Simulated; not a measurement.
No76+, 26 electrons, occupied as [Ar] 3d8. All-electron calculation, Dirac Kohn-Sham, PBE, spin-unpolarised, spherical densities, finite nucleus; open shells fill j = l - 1/2 first; Fermi nuclear charge, rms radius 5.9 fm (estimated from 0.836 A^(1/3) + 0.57 fm). Program: a radial shooting solver on a logarithmic mesh with Libxc functionals.

Normalised radial functions P(r) = r R(r) (large component), r in bohr:

r	2p3/2	3p1/2	3p3/2
0.0004929	0.0085	0.1049	0.0049
0.0006788	0.0153	0.1366	0.0088
0.0009424	0.0277	0.1790	0.0160
0.001298	0.0493	0.2339	0.0284
0.001802	0.0883	0.3099	0.0509
0.002481	0.1546	0.4112	0.0889
0.003417	0.2672	0.5493	0.1533
0.004743	0.4597	0.7413	0.2628
0.006531	0.7617	0.9876	0.4329
0.008995	1.2208	1.2908	0.6871
0.01249	1.8885	1.6274	1.0437
0.0172	2.7134	1.8877	1.4504
0.02387	3.5995	1.8954	1.7952
0.03287	4.2119	1.3948	1.8016
0.04527	4.2001	0.2132	1.1548
0.06284	3.3401	-1.5055	-0.3173
0.08654	1.9785	-2.9007	-2.0557
0.1192	0.7827	-3.0886	-3.0090
0.1654	0.1707	-1.9805	-2.4507
0.2278	0.0180	-0.7216	-1.1254
0.3163	0.0006	-0.1191	-0.2431
0.4356	0.0000	-0.0075	-0.0210

2p3/2: eigenvalue -27385 eV, 0 radial nodes, <r> = 0.0495 bohr, 90 % of the charge inside 0.0805 bohr. 3p1/2: eigenvalue -12486.1 eV, 1 radial node at r = 0.0473 bohr, <r> = 0.114 bohr, 90 % of the charge inside 0.172 bohr. 3p3/2: eigenvalue -10837.4 eV, 1 radial node at r = 0.0592 bohr, <r> = 0.132 bohr, 90 % of the charge inside 0.198 bohr.

Timing: the run behind this took 4 s of wall time on one thread (processor not recorded).
